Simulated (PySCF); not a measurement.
One of the candidates below gave these computed data.

All candidates are C5H9PS.

| technique | computed result |
| --- | --- |
| Polarisability | 104.9 au [wB97X-D/def2-SVPD] |
| 13C NMR | chemical shifts (computed TMS as zero) by class: 177.9 (1 C), 155.6 (1 C), 41.8 (1 C), 17.4 (1 C), 11.9 (1 C) ppm [GIAO PBE0/pcSseg-1] |
| Rotational structure | rotational constants A, B, C: 2.093, 1.448, 1.083 GHz [GFN2-xTB] |
| 1H NMR | chemical shifts (computed TMS as zero) by class: 8.80 (1 H), 2.53 (1 H), 2.51 (3 H), 1.50 (3 H), 1.22 (1 H) ppm [GIAO PBE0/pcSseg-1] |
| UV, strongest line | among the 8 lowest singlet transitions: S6 at 5.90 eV (210 nm, f = 0.150) [TDDFT wB97X-D/def2-SVPD] |
| NMR, other nuclei | isotropic shieldings of nuclei other than C and H, by class: 406 (1 P), 759 (1 S) ppm [GIAO PBE0/pcSseg-1] |
| Triplet | lowest triplet excitation (Tamm–Dancoff): 4.43 eV [TDA wB97X-D/def2-SVPD] |

The electronic properties come from PySCF, for the isolated species, density fitting. Levels stand in brackets. Isolated species at its GFN2-xTB geometry (one conformer only). NMR values are class means; diastereotopic atoms form classes of their own.

Question: Which candidate is it?
A. `C=C[P@@]1(=S)C[C@H]1C`
B. `C=CP(C)(=S)C=C`
C. `CC#CP(C)(C)=S`
D. `CC1=CCC[P@@H]1=S`
E. `CC[P@@]1(=S)C=C1C`

Answer: E. It is `CC[P@@]1(=S)C=C1C`. Numbering: `[CH3:1][CH2:2][P@@:3]1(=[S:4])[CH:5]=[C:6]1[CH3:7]`. 5 carbons fall into 5 classes; from least to most shielded: fully substituted alkene carbon [C6] (177.9 ppm), alkene CH carbon [C5] (155.6 ppm), chain sp3 carbon bound to phosphorus [C2] (41.8 ppm), allylic carbon [C7] (17.4 ppm), methyl carbon [C1] (11.9 ppm). Hydrogen classes from least to most shielded: 1 H on an alkene CH carbon, C5 (8.80 ppm), 1 H on an sp3 carbon bound to phosphorus, C2 (2.53 ppm), 3 H on an allylic carbon, C7 (2.51 ppm), 3 H on a methyl carbon, C1 (1.50 ppm, a mean of values up to 1.1 ppm apart in this geometry), 1 H on an sp3 carbon bound to phosphorus, C2 (1.22 ppm). The other shieldings belong to: 406 ppm, phosphorus bonded to 3 C and S [P3]; 759 ppm, sulfur bonded to P [S4]. The optimised geometry has point group C1 and is an asymmetric top.

The others, at the same levels:
- `C=C[P@@]1(=S)C[C@H]1C` fails: its computed 13C shifts are 149.5 (1 C), 136.3 (1 C), 31.1 (1 C), 26.9 (1 C), 18.1 (1 C) ppm, 1H shifts are 6.98 (1 H), 6.95 (1 H), 6.00 (1 H), 1.94 (1 H), 1.81 (1 H), 1.36 (3 H), 0.90 (1 H) ppm and lowest triplet excitation (Tamm–Dancoff) is 4.13 eV (against 4.43 eV).
- `CC1=CCC[P@@H]1=S` fails: its computed 13C shifts are 146.3 (1 C), 145.5 (1 C), 36.8 (1 C), 33.2 (1 C), 16.1 (1 C) ppm, 1H shifts are 7.89 (1 H), 6.32 (1 H), 2.65 (1 H), 2.50 (1 H), 2.49 (1 H), 2.11 (3 H), 1.88 (1 H) ppm and rotational constant A is 2.630 GHz (against 2.093 GHz).
- `CC#CP(C)(C)=S` fails: it has 4 carbon classes against 5; its computed 13C shifts are 111.8 (1 C), 83.5 (1 C), 30.0 (2 C), 5.8 (1 C) ppm, 1H shifts are 2.14 (3 H), 1.65 (6 H) ppm and rotational constant A is 2.472 GHz (against 2.093 GHz).
- `C=CP(C)(=S)C=C` fails: it has 3 carbon classes against 5; its computed 13C shifts are 142.7 (2 C), 140.7 (2 C), 26.3 (1 C) ppm, 1H shifts are 6.98 (2 H), 6.55 (2 H), 6.52 (2 H), 1.62 (3 H) ppm and rotational constant A is 1.926 GHz (against 2.093 GHz).

Each candidate is one conformer, not necessarily the lowest. Dipoles, sizes and rotational constants follow the conformer. The torsions of the flexible species, by atom-mapped SMILES:
- `[CH3:1][CH2:2][P@@:3]1(=[S:4])[CH:5]=[C:6]1[CH3:7]`: C1–C2–P3–S4 55°
- `[CH2:1]=[CH:2][P@@:3]1(=[S:4])[CH2:5][C@H:6]1[CH3:7]`: C1–C2–P3–S4 5°
- `[CH2:1]=[CH:2][P:3]([CH3:4])(=[S:5])[CH:6]=[CH2:7]`: C1–C2–P3–C4 -129°, C2–P3–C6–C7 -126°

The conformers of `CC1=CCC[P@@H]1=S` aren't listed.

Run times: 9 timed runs behind this (inputs of 16 atoms) took 20 s to 1.9 min of wall time each (median 49 s), on one thread of various AMD EPYC and Arm Neoverse processors (where recorded). For example: PBE0/pcSseg-1 NMR shielding (5 runs), 20 s to 1.7 min each; TDDFT wB97X-D/def2-SVPD (2 runs), 49 s to 1.9 min each. This isn't a like-for-like benchmark. Some hosts were shared with other jobs.
